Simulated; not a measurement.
Ionisation ladder of indium, from In XLV to In XLIX. Each ion is in the ground configuration listed by NIST, and IE = E(next ion) - E(this ion), with E = 0 for the bare nucleus. All-electron calculation, non-relativistic Kohn-Sham, PBE, spin-polarised, spherical densities, point nucleus; open shells are filled with parallel spins first (spin-orbit coupling, left out, can overturn this in heavy ions); relativity is left out, which matters for an element this heavy. Program: a radial shooting solver on a logarithmic mesh with Libxc functionals.

[
 {"species": "In XLV", "configuration": "[He] 2s2 2p1", "E (hartree)": "-3188.35664", "IE, Delta-SCF (eV)": "7170.7", "<r> HOMO (bohr)": "0.107", "IE, NIST (eV)": "7442", "kind": "semi-emp.", "error (eV)": "-271.3"},
 {"species": "In XLVI", "configuration": "[He] 2s2", "E (hartree)": "-2924.83866", "IE, Delta-SCF (eV)": "7453.4", "<r> HOMO (bohr)": "0.126", "IE, NIST (eV)": "7754", "kind": "semi-emp.", "error (eV)": "-300.6"},
 {"species": "In XLVII", "configuration": "[He] 2s1", "E (hartree)": "-2650.93237", "IE, Delta-SCF (eV)": "7647.1", "<r> HOMO (bohr)": "0.126", "IE, NIST (eV)": "7953.1", "kind": "theory", "error (eV)": "-306.0"},
 {"species": "In XLVIII", "configuration": "[He]", "E (hartree)": "-2369.90575", "IE, Delta-SCF (eV)": "31830", "<r> HOMO (bohr)": "0.0309", "IE, NIST (eV)": "32837.6", "kind": "theory", "error (eV)": "-1007.9"},
 {"species": "In XLIX", "configuration": "1s1", "E (hartree)": "-1200.18538", "IE, Delta-SCF (eV)": "32659", "<r> HOMO (bohr)": "0.0306", "IE, NIST (eV)": "33750.4", "kind": "theory", "error (eV)": "-1091.7"}
]

Reference values: NIST Atomic Spectra Database (exp. = measured, semi-emp. = semi-empirical, theory = theoretical value adopted there). The ionisation energy per charge of the ion left behind rises most, in proportion, at In XLVIII ([He]), from 162.70 to 663.12 eV. Relativity is left out here, which matters for elements this heavy. Open shells are spherical and high-spin; term and fine-structure splittings are not resolved.

Timing: 5 timed runs behind this took 0.03 to 0.06 s of wall time each (median 0.05 s), on one thread (processor not recorded).
